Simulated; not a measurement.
The caesium ion Cs54+, 1 electrons, occupied as 1s0.75 2p0.25 (fractional occupations, a model configuration).

All-electron calculation, Dirac Kohn-Sham, LDA (Slater exchange, Perdew-Wang correlation), spin-unpolarised, spherical densities, point nucleus; open shells fill j = l - 1/2 first. Program: a radial shooting solver on a logarithmic mesh with Libxc functionals.

Energy parts (hartree):
total: -1280.1290
kinetic: 1399.6170
electron-nucleus: -2683.5030
Hartree: 13.3540
exchange-correlation: -9.5970

Orbitals (lengths in bohr, moments of r in powers of bohr; <r^-3> diverges for s and p1/2):
orbital  occ.  eigenvalue (hartree)  <r^-3>  small-component weight
1s1/2    0.75             -1563.348       -                4.20e-02
2s1/2       0             -390.9939       -                1.05e-02
2p1/2    0.25             -389.7108       -                1.05e-02
2p3/2       0             -373.1698    7421                1.00e-02
3p1/2       0             -170.5033       -                4.58e-03
3p3/2       0             -165.6017    2271                4.45e-03
3d3/2       0             -165.3517   453.3                4.44e-03
3d5/2       0             -163.8683   411.0                4.40e-03

The highest occupied level is 2p1/2 at -10604.6 eV. The configuration is held as typed, so some empty levels lie below it. The density falls to 0.001 e/bohr^3 at r = 0.31 bohr. Summed over all electrons, <r^2> = 0.002877 bohr^2, which gives a Langevin (diamagnetic) susceptibility term of -0.00228 x 10^-6 cm^3/mol.

The run behind this took 0.03 s of wall time on one thread (processor not recorded).
